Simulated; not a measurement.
Program: an electronic-structure code.

Input file:

```yaml
crystal:
  periodic: [false, false, false]
  atoms:
    - { symbol: B, position_ang: [0.068725, -0.303508, 0.281247] }
    - { symbol: "N", position_ang: [0.091312, -0.373953, 1.688834] }
    - { symbol: H, position_ang: [-0.758191, -0.475375, 2.243392] }
    - { symbol: H, position_ang: [0.959161, -0.45709, 2.216251] }
    - { symbol: F, position_ang: [1.202419, -0.281881, -0.428836] }
    - { symbol: F, position_ang: [-1.096499, -0.256801, -0.381976] }
    - { symbol: S, position_ang: [-0.578181, 3.197711, 0.893673] }
    - { symbol: H, position_ang: [-1.607172, 2.596079, 0.234102] }
    - { symbol: H, position_ang: [-0.280775, 2.029019, 1.534115] }
basis:
  gaussian: { orbitals: def2-SVP }
hamiltonian:
  xc: pbe
neb:
  order_check: false
  images: 4
  f_tol: 0.05
  max_iterations: 8
  climbing: false
  final_atoms:
    - { symbol: B, position: [-0.07267929, 0.58432876, 0.18699678] }
    - { symbol: "N", position: [0.07994151, 0.15976814, 1.82083618] }
    - { symbol: H, position: [-0.82230601, 0.27197553, 2.30506997] }
    - { symbol: H, position: [0.40031266, -0.81706331, 1.92947016] }
    - { symbol: F, position: [1.201769, 0.38895671, -0.3013269] }
    - { symbol: F, position: [-1.01954743, -0.30171207, -0.28549686] }
    - { symbol: S, position: [-0.59439628, 2.4296397, 0.17168526] }
    - { symbol: H, position: [-1.92984742, 2.17014176, 0.17670671] }
    - { symbol: H, position: [0.75755226, 0.78816578, 2.2768607] }
  initial_path: idpp
```

Command:

```bash
$ dft run input.yaml --threads 2 --pin off --max-ram 3072MiB --backend cpu --events-out ev --progress --plain --runs-dir out
```

Q: Does this input run?

A: The input was rejected before any iteration.

```
Error: 9 input errors — fix all and re-run
  1. invalid value for `neb.final_atoms`: atom 0 takes position alone, and under basis.gaussian position_ang alone
  2. invalid value for `neb.final_atoms`: atom 1 takes position alone, and under basis.gaussian position_ang alone
  3. invalid value for `neb.final_atoms`: atom 2 takes position alone, and under basis.gaussian position_ang alone
  4. invalid value for `neb.final_atoms`: atom 3 takes position alone, and under basis.gaussian position_ang alone
  5. invalid value for `neb.final_atoms`: atom 4 takes position alone, and under basis.gaussian position_ang alone
  6. invalid value for `neb.final_atoms`: atom 5 takes position alone, and under basis.gaussian position_ang alone
  7. invalid value for `neb.final_atoms`: atom 6 takes position alone, and under basis.gaussian position_ang alone
  8. invalid value for `neb.final_atoms`: atom 7 takes position alone, and under basis.gaussian position_ang alone
  9. invalid value for `neb.final_atoms`: atom 8 takes position alone, and under basis.gaussian position_ang alone
```

Cost: the PBE/def2-SVP path search behind this (9 atoms in its input) lasted 0.03 s of wall time on 2 threads of Arm Neoverse V1. The host was shared, and the program was a development build.
